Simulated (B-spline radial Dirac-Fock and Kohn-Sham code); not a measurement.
Ionisation of each subshell: Cm⁶¹⁺

System: the Cm⁶¹⁺ ion in the configuration [Ar] 3d10 4s2 4p5; nuclear rms radius 5.8153 fm (A = 247).

Model: Dirac-Fock energy differences between relaxed states, corrected for Breit and QED terms. Program: a B-spline atomic structure program. The model has no electron correlation. Energies are counted from the vacuum level. Subshells whose hole state is unreliable or did not converge are left out.

All terms are in eV, carry their sign (relaxation lowers the binding energy) and add up to the binding energy; ⟨r⟩ is the mean radius of the orbital in the initial state.

| subshell | −ε (Koopmans) | relaxation | Breit | QED | binding energy | ⟨r⟩ (bohr) |
| --- | --- | --- | --- | --- | --- | --- |
| K (1s) | 132870.1 | -66.45 | -560.54 | -298.56 | 131944.6 | 0.013 |
| L1 (2s) | 28362.6 | -25.31 | -72.71 | -50.98 | 28213.6 | 0.053 |
| L2 (2p1/2) | 27498.7 | -30.85 | -118.33 | -5.13 | 27344.3 | 0.043 |
| M1 (3s) | 9889.7 | -5.54 | -16.29 | -12.40 | 9855.5 | 0.136 |
| M2 (3p1/2) | 9507.3 | -6.52 | -26.20 | -1.66 | 9472.9 | 0.127 |
| M4 (3d3/2) | 7768.3 | -6.86 | -11.85 | 0.77 | 7750.4 | 0.125 |
| M5 (3d5/2) | 7537.8 | -6.20 | -8.14 | 0.21 | 7523.7 | 0.130 |
| N1 (4s) | 4734.6 | -0.70 | -5.49 | -4.14 | 4724.2 | 0.272 |
| N2,3 (4p) | 4294.8 | -0.69 | -5.73 | -0.65 | 4287.7 | 0.292 |

For the deepest level, K (1s), the Breit terms make up -0.425 % of the binding energy, QED -0.226 % and orbital relaxation -0.050 %.

Going to the tabulated ground configuration of the next ion removes an electron from N2,3 (4p), computed at 4287.7 eV. NIST lists 4156 ± 12 eV as the ionisation energy of this species (theoretical), -131.74 eV from the computed value. Where a p, d or f shell is open in either ion the computed value averages over both j values and all terms, while the table refers to the lowest levels; that difference holds spin-orbit splitting (largest in heavy or highly charged ions), term energies where several electrons share open shells, and correlation, and it can reach 10 % or more.
